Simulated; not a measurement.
Results of a calculation; reference values are marked as such.
How relativity changes the ionisation of the uranium ion U+ ([Rn] 5f3 7s2) to U2+ ([Rn] 5f4). Spin-unpolarised spherical Kohn-Sham, PBE, point nucleus unless stated (finite: rms radius 5.8571 fm), a radial shooting solver on a logarithmic mesh with Libxc functionals. A level marked "c x" has the speed of light scaled by that factor and shares open shells by 2j + 1; other Dirac levels either fill j = l - 1/2 first or share by 2j + 1.

[
 {"level": "non-rel.", "E(U+) (hartree)": "-25668.1527", "E(U2+) (hartree)": "-25668.0337", "IE (eV)": "3.238", "HOMO": "7s", "<r> HOMO (bohr)": "4.143"},
 {"level": "scalar-rel.", "E(U+) (hartree)": "-27978.8642", "E(U2+) (hartree)": "-27978.4200", "IE (eV)": "12.087", "HOMO": "7s", "<r> HOMO (bohr)": "3.690"},
 {"level": "scalar-rel., finite nucleus", "E(U+) (hartree)": "-27961.1959", "E(U2+) (hartree)": "-27960.7530", "IE (eV)": "12.051", "HOMO": "7s", "<r> HOMO (bohr)": "3.693"},
 {"level": "Dirac, 2j+1 shares", "E(U+) (hartree)": "-28082.6738", "E(U2+) (hartree)": "-28082.2230", "IE (eV)": "12.265", "HOMO": "7s1/2", "<r> HOMO (bohr)": "3.695"},
 {"level": "Dirac, low j first", "E(U+) (hartree)": "-28082.7269", "E(U2+) (hartree)": "-28082.2875", "IE (eV)": "11.958", "HOMO": "7s1/2", "<r> HOMO (bohr)": "3.700"},
 {"level": "Dirac, 2j+1 shares, finite nucleus", "E(U+) (hartree)": "-28064.6578", "E(U2+) (hartree)": "-28064.2084", "IE (eV)": "12.228", "HOMO": "7s1/2", "<r> HOMO (bohr)": "3.699"},
 {"level": "Dirac, c x 1.25", "E(U+) (hartree)": "-27058.7196", "E(U2+) (hartree)": "-27058.3975", "IE (eV)": "8.765", "HOMO": "7s1/2", "<r> HOMO (bohr)": "3.882"},
 {"level": "Dirac, c x 1.5", "E(U+) (hartree)": "-26586.8032", "E(U2+) (hartree)": "-26586.5457", "IE (eV)": "7.005", "HOMO": "7s1/2", "<r> HOMO (bohr)": "3.970"},
 {"level": "Dirac, c x 2", "E(U+) (hartree)": "-26161.8293", "E(U2+) (hartree)": "-26161.6337", "IE (eV)": "5.323", "HOMO": "7s1/2", "<r> HOMO (bohr)": "4.050"}
]

NIST Atomic Spectra Database: 11.6 eV (measured). The relativistic part of the total energy of U+ is -2397 hartree (Dirac, 2j+1 shares, finite nucleus), 9.3 % of the non-relativistic value. Spin polarisation and multiplet splitting of open shells are left out at every level.

Beside tabulated values, note that relativity, absent from the non-relativistic runs, is large for the heavy elements, and spin-unpolarised runs miss the spin-polarisation part of the exchange energy of open shells, and scalar-relativistic runs lack spin-orbit coupling.

Cost: 18 timed runs behind this needed 0.13 to 0.25 s of wall time each (median 0.21 s), on one thread (processor not recorded).
